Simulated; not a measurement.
`OC[SiH2][SbH2]` + `O=CO` → `O=CO[SiH2]CO` + `[SbH3]`  (cleavage of the Si–Sb bond)

Calculated with an electronic-structure code (gas phase, PBE0-D4/def2-TZVP geometries, no zero-point term in ΔE). CBS: MP2 limit from def2 TZ/QZ plus the TZ coupled-cluster correction, frozen cores. This one scheme is used for every species. Functionals use def2-TZVPP. def2 core potentials past Kr. For Sb outer-core shells are correlated without core-valence functions, which leaves a few kJ/mol of doubt a bond. Each species was taken in one conformer, which may not be the lowest.

`OC[SiH2][SbH2]`:

Cartesian coordinates in Å:
```
O 0.546 -0.626 1.678
C -0.219 -1.134 0.601
Si -1.038 0.226 -0.438
Sb 0.713 1.916 -1.291
H 1.179 0.008 1.326
H 0.376 -1.789 -0.051
H -1.002 -1.758 1.042
H -2.039 0.977 0.366
H -1.720 -0.366 -1.623
H 1.702 0.633 -1.842
H 1.500 1.912 0.233
```

`O=CO`:

```xyz
5

O    -0.684    0.970   -0.612
C     0.026    0.031   -0.416
O     0.292   -0.495    0.783
H     0.560   -0.532   -1.194
H    -0.195    0.026    1.440
```

`O=CO[SiH2]CO`:

Cartesian coordinates in Å:
```
O 0.252 -0.673 2.191
C -0.822 -1.071 1.837
O -1.461 -0.655 0.752
Si -0.779 0.585 -0.197
C 0.901 0.079 -0.868
O 1.175 0.977 -1.935
H -1.403 -1.833 2.376
H -1.761 0.733 -1.293
H -0.705 1.818 0.619
H 0.872 -0.966 -1.207
H 1.644 0.145 -0.065
H 2.087 0.861 -2.212
```

`[SbH3]`:

```xyz
4

Sb   -0.579    0.397    0.163
H     0.912    1.042   -0.364
H    -0.543   -0.794   -1.060
H     0.211   -0.645    1.260
```

CCSD(T)/CBS gives -0.47 eV.

Problem. Another level gave -0.44 eV. Which?
A. r2SCAN/def2-TZVPP
B. ωB97M-V/def2-TZVPP
C. HF/def2-TZVPP
D. PBE/def2-TZVPP

Solution. A. r2SCAN -0.44, HF/def2-TZVPP -0.78, ωB97M-V -0.53, PBE -0.27 eV.

Largest T1 diagnostic among the species: 0.016.

In def2-TZVPP, CCSD(T) changes the Hartree–Fock value by +0.25 eV (the triples alone add +0.04 eV) and MP2 changes it by +0.29 eV. From PBE to PBE0 (25 % exact exchange), in def2-TZVPP and without D4, ΔE moves by −0.07 eV.

CCSD(T)/CBS has its own doubt, a few kJ/mol and more with outer-core shells, so smaller differences from it don't rank the levels.

Wall-clock times of runs on species here (4 to 12 atoms): PBE0-D4/def2-TZVPP single point (4 runs), 0.35 to 3.2 s each on 2 to 4 threads; wB97M-V/def2-TZVPP single point (4 runs), 1.6 to 13 s each on 2 to 4 threads; PBE0-D4/def2-TZVP relaxation (4 runs), 1.9 to 38 s each on 2 to 4 threads; PBE0-D4/def2-TZVP vibrational analysis (2 runs), 3.5 to 51 s each on 2 threads; B97M-V/def2-TZVPP single point (2 runs), 3.7 to 75 s each on 2 threads; CCSD(T)/def2-TZVPP single point (4 runs), 5.5 s to 5.6 min each on 2 to 4 threads. They ran on AMD EPYC or Arm Neoverse V2 (where recorded). Some hosts were shared, so the times are rough. The program was a development build.
